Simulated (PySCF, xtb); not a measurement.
Si(H)(F)(Cl)(OMe) (CH4ClFOSi), SMILES CO[SiH](F)Cl.

GFN2-xTB (xtb 6.7.1) at its own geometry gives an orbital gap of 7.21 eV and a dipole moment of 3.17 D.

Geometry: B3LYP-D3(BJ)/def2-SVP. One conformer was computed; it need not be the lowest.

### Question
What does PySCF with PBE/def2-TZVP give? (An estimate is asked for; the answer gives what the named calculation found.)

### Answer
gap 7.17 eV (levels -7.37 and -0.20 eV), dipole 2.16 D.
